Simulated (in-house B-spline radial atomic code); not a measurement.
**Md15+: [Xe] 4f14 5d10 5f6 6s2**

Method: Dirac-Hartree-Fock, average of configuration, Fermi nucleus of rms radius 5.89206 fm. Calculated with a radial B-spline atomic code at the basis-set limit.

Z_r = [3n² - l(l+1)]/(2<r>); Z_e = n√(-2ε); the last column is Slater's effective charge. Values are occupation-weighted means over j. An effective charge above Z reflects the relativistic contraction of the inner shells.

```
shell  electrons   ε (eV)  <r> (bohr)     Z_r     Z_e  Slater
   1s          2  -146970     0.01181  127.00  103.93  100.70
   2s          2   -28923     0.04864  123.36   92.21   96.85
   2p          6   -23863      0.0465  107.53   83.76   96.85
   3s          2  -7825.8      0.1272  106.10   71.95   89.75
   3p          6  -6411.4      0.1326   94.30   65.12   89.75
   3d         10  -5084.5      0.1232   85.23   57.99   79.85
   4s          2  -2361.7      0.2742   87.52   52.70   73.25
   4p          6  -1887.4      0.2964   77.61   47.11   73.25
   4d         10  -1389.7      0.3089   67.98   40.43   61.85
   4f         14  -928.28      0.2988   60.24   33.04   50.45
   5s          2  -781.68       0.556   67.45   37.90   43.35
   5p          6  -621.85      0.6201   58.86   33.80   43.35
   5d         10  -442.99       0.703   49.08   28.53   29.85
   6s          2  -318.23       1.075   50.24   29.02   20.25
   5f          6  -285.06      0.8349   37.73   22.89   21.25
```

The least bound orbital is 5f7/2 at -283.8 eV, while the most diffuse is 6s1/2 (<r> = 1.075 bohr against 0.8401 bohr): energy order and size order differ.

Spin-orbit splittings of the orbital energies (j = l + 1/2 above j = l - 1/2 when positive): 2p 6164 eV, 3p 1467 eV, 3d 277.8 eV, 4p 405.3 eV, 4d 71.96 eV, 4f 19.85 eV, 5p 107.7 eV, 5d 16.79 eV, 5f 2.978 eV.

For the 1s electron the small component carries 15.9 % of the norm, the zero-frequency Breit interaction raises the level by 712.8 eV, self-energy by 518.4 eV, and vacuum polarisation lowers it by 149.9 eV.

The density falls to 0.001 bohr⁻³ at 2.139 bohr; Σ<r²> = 19.867 bohr² gives, by the non-relativistic formula and without the paramagnetism of open shells, a Langevin diamagnetic susceptibility of -15.73×10⁻⁶ cm³/mol.

A run of the calculation behind this took 1.4 s of wall time on one thread (processor not recorded).
